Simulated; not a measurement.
Results of a calculation; reference values are marked as such.
Mt15+, 94 electrons, occupied as [Hg] 5f(5/2: 6, 7/2: 6) 6p(1/2: 2, 3/2: 0) (not the ground configuration).

Level of theory: Dirac Kohn-Sham, relativistic LDA (MacDonald-Vosko exchange, VWN5 correlation), spin-unpolarised, spherical densities, finite nucleus; Fermi nuclear charge, rms radius 6.02 fm (estimated from 0.836 A^(1/3) + 0.57 fm) (a radial shooting solver on a logarithmic mesh with Libxc functionals).

Energy parts (Ry):
| part | energy |
|---|---|
| total | -87456.1812 |
| kinetic | 120443.0352 |
| electron-nucleus | -236488.4264 |
| Hartree | 29586.6790 |
| exchange-correlation | -997.4689 |

Orbitals (lengths in bohr, moments of r in powers of bohr):
| orbital | occ. | eigenvalue (Ry) | <1/r> | <r^2> | small-component weight |
|---|---|---|---|---|---|
| 1s1/2 | 2 | -12971.12 | 172.3 | 0.0001570 | 1.90e-01 |
| 2s1/2 | 2 | -2617.723 | 45.69 | 0.002240 | 4.67e-02 |
| 2p1/2 | 2 | -2547.251 | 46.05 | 0.001462 | 4.71e-02 |
| 2p3/2 | 4 | -1877.219 | 27.72 | 0.002609 | 3.64e-02 |
| 3s1/2 | 2 | -711.1839 | 16.15 | 0.01470 | 1.64e-02 |
| 3p1/2 | 2 | -677.2713 | 16.15 | 0.01289 | 1.64e-02 |
| 3p3/2 | 4 | -516.0038 | 11.26 | 0.01884 | 1.32e-02 |
| 3d3/2 | 4 | -463.1920 | 11.17 | 0.01381 | 1.32e-02 |
| 3d5/2 | 6 | -434.4300 | 10.39 | 0.01533 | 1.25e-02 |
| 4s1/2 | 2 | -214.1055 | 6.904 | 0.06617 | 6.34e-03 |
| 4p1/2 | 2 | -197.6943 | 6.819 | 0.06437 | 6.26e-03 |
| 4p3/2 | 4 | -152.1618 | 5.145 | 0.08863 | 5.02e-03 |
| 4d3/2 | 4 | -126.5958 | 4.984 | 0.08438 | 4.80e-03 |
| 4d5/2 | 6 | -118.9628 | 4.706 | 0.09139 | 4.54e-03 |
| 4f5/2 | 6 | -85.16309 | 4.493 | 0.07892 | 4.20e-03 |
| 4f7/2 | 8 | -82.93053 | 4.390 | 0.08201 | 4.09e-03 |
| 5s1/2 | 2 | -68.54589 | 3.197 | 0.2570 | 2.38e-03 |
| 5p1/2 | 2 | -61.30782 | 3.095 | 0.2676 | 2.28e-03 |
| 5p3/2 | 4 | -48.36107 | 2.447 | 0.3643 | 1.78e-03 |
| 5d3/2 | 4 | -37.75314 | 2.252 | 0.4113 | 1.56e-03 |
| 5d5/2 | 6 | -35.84060 | 2.141 | 0.4446 | 1.46e-03 |
| 5f5/2 | 6 | -23.24261 | 1.805 | 0.5881 | 1.08e-03 |
| 5f7/2 | 6 | -22.82903 | 1.766 | 0.6096 | 1.05e-03 |
| 6s1/2 | 2 | -26.68330 | 1.494 | 0.9832 | 7.77e-04 |
| 6p1/2 | 2 | -23.93376 | 1.410 | 1.084 | 7.11e-04 |
| 6p3/2 | 0 | -20.58620 | 1.178 | 1.420 | 5.73e-04 |

The highest occupied level is 5f7/2 at -310.60 eV. The electron density at the nucleus is 2.616e+07 e/bohr^3.

Run time: the calculation behind this took 0.14 s on one thread (processor not recorded).
